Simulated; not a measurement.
## Ligand exchange: GeH(CH3)2Cl + NaCl → GeH(CH3)Cl2 + CH3Na

Species: GeH(CH3)2Cl, singlet; NaCl, singlet; GeH(CH3)Cl2, singlet; CH3Na `[CH3][Na]`, singlet. The partners trade CH3 for Cl: Ge–CH3 and Na–Cl bonds give way to Ge–Cl and Na–CH3.

Shapes, held fixed at every level: PBE0-D4/def2-TZVP. Programs: an electronic-structure code. The zero-point and thermal change to 298 K, harmonic and unscaled (PBE0-D4/def2-TZVP), is -7.5 kJ/mol.

Task: Estimate ΔH(298 K) of this reaction.

Result: The highest level, CCSD(T)/def2-TZVPP, gives ΔH(298 K) = +185.9 kJ/mol; the levels span +180.2 to +220.3. The column of differences is taken from that level and isn't an error. No measured value is set beside it here. Relativity is left out for Ge. Outer-core shells of Ge, Na are correlated, in sets that cover them unevenly.

```json
{"level": "HF/def2-SVP", "kind": "Hartree–Fock", "ΔH(298 K) (kJ/mol)": "+220.3", "less CCSD(T)/def2-TZVPP": "+34.4"}
{"level": "HF/def2-TZVPP", "kind": "Hartree–Fock", "ΔH(298 K) (kJ/mol)": "+213.1", "less CCSD(T)/def2-TZVPP": "+27.2"}
{"level": "r2SCAN0-D4/def2-TZVPP", "kind": "global hybrid", "ΔH(298 K) (kJ/mol)": "+195.9", "less CCSD(T)/def2-TZVPP": "+10.0"}
{"level": "B2PLYP/def2-TZVPP", "kind": "double hybrid", "ΔH(298 K) (kJ/mol)": "+180.2", "less CCSD(T)/def2-TZVPP": "-5.7"}
{"level": "MP2/def2-TZVPP", "kind": "perturbation theory", "ΔH(298 K) (kJ/mol)": "+187.3", "less CCSD(T)/def2-TZVPP": "+1.4"}
{"level": "CCSD(T)/def2-SVP", "kind": "coupled cluster or CI", "ΔH(298 K) (kJ/mol)": "+188.7", "less CCSD(T)/def2-TZVPP": "+2.8"}
{"level": "CCSD(T)/def2-TZVPP", "kind": "coupled cluster or CI", "ΔH(298 K) (kJ/mol)": "+185.9", "less CCSD(T)/def2-TZVPP": "0.0"}
```

Cost: 20 timed runs behind this (inputs of 2 to 11 atoms) took 0.15 s to 2.7 min of wall time each (median 2.1 s), on 2 to 4 threads of various AMD EPYC and Arm Neoverse processors (where recorded). Among them: CCSD(T)/def2-SVP single point (4 runs), 0.15 to 6.5 s each; PBE0-D4/def2-TZVP vibrational analysis (4 runs), 4.3 s to 2.3 min each. The times give a sense of scale, and aren't a controlled comparison. Some hosts were shared, so the times are rough. The program was a development build.
